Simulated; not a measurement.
The first iterations of a band of CH$_{7}$AlBSi (11 atoms, charge 1, multiplicity 1).

Level of theory: RKS PBE-D4/6-31G.

- movable images: 5
- climbing image: yes
- spring: 5.0 eV/Å²
- optimiser: quadratic models (default)
- start path: IDPP
- force threshold: 0.05 eV/Å
- iteration limit: 60
- end points: relaxed

Initial state:

```xyz
11
Properties=species:S:1:pos:R:3
B -0.093 1.460 0.108
C -0.794 0.071 0.255
Al -0.139 -0.558 1.936
Si 0.287 -0.857 -1.187
H 1.004 1.645 0.603
H -0.597 2.337 -0.535
H -1.863 -0.006 0.012
H 0.607 -0.931 3.290
H 0.854 0.216 -2.082
H -0.683 -1.767 -1.882
H 1.417 -1.609 -0.518
```

Final state:

```xyz
11
Properties=species:S:1:pos:R:3
B -0.768 1.257 -0.145
C -0.669 -0.173 0.476
Al 0.560 0.104 1.916
Si 0.408 -1.017 -1.019
H 0.185 2.014 -0.087
H -1.753 1.611 -0.727
H -1.594 -0.748 0.624
H 1.675 0.532 2.968
H 1.873 -0.916 -0.643
H 0.149 -0.224 -2.274
H -0.066 -2.439 -1.089
```

| iteration | highest image above the first end (eV) | largest band force component (eV/Å) |
| --- | --- | --- |
| 1 | 0.177 | 1.028 |
| 2 | 0.057 | 0.163 |

Does the band converge within its limit, and where does its top end?

It converged. It ended after 6 iterations with the highest image 0.037 eV above the first end. A vibrational analysis at the climbing image gives one clearly imaginary mode, 92i cm⁻¹: a first-order saddle point. Limits of this set-up: no polarisation functions, the dipole of an ion depends on the origin.

The run took 100 s on 1 thread of Arm Neoverse V1, on a shared host, peak memory 0.11 GiB.
